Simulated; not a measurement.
Species: Ir53+. Configuration: [Ne] 3s2 3p4 3d6 4f2 (not the ground configuration).

All-electron calculation, Dirac Kohn-Sham, BLYP, spin-unpolarised, spherical densities, finite nucleus; open shells fill j = l - 1/2 first; Fermi nuclear charge, rms radius 5.4032 fm. Program: a radial shooting solver on a logarithmic mesh with Libxc functionals.

Energy parts (eV):
total: -412948.50
kinetic: 478664.92
electron-nucleus: -946408.72
Hartree: 60783.99
exchange-correlation: -5988.70

Orbitals (lengths in bohr, moments of r in powers of bohr; r(max) is where P^2 peaks):
orbital  occ.  eigenvalue (eV)   r(max)      <r^2>
1s1/2       2        -79510.45  0.01082  0.0004194
2s1/2       2        -16675.36  0.06232   0.006282
2p1/2       2        -16154.18  0.04603   0.004452
2p3/2       4        -14504.82  0.05312   0.005612
3s1/2       2        -6140.645   0.1713    0.03783
3p1/2       2        -5924.087   0.1594    0.03412
3p3/2       2        -5522.210   0.1727    0.03936
3d3/2       4        -5189.294   0.1332    0.02936
3d5/2       2        -5098.362   0.1369    0.03075
4s1/2       0        -3116.660   0.3517     0.1391
4p1/2       0        -3022.201   0.3444     0.1348
4p3/2       0        -2876.380   0.3643     0.1493
4f5/2       2        -2559.883   0.2731     0.1078
4f7/2       0        -2548.195   0.2753     0.1093

The highest occupied level is 4f5/2 at -2559.9 eV. The configuration is held as typed, so some empty levels lie below it. The electron density at the nucleus is 1.814e+06 e/bohr^3. The density falls to 0.001 e/bohr^3 at r = 0.83 bohr.

The calculation behind this took 0.08 s of wall time on one thread (processor not recorded).
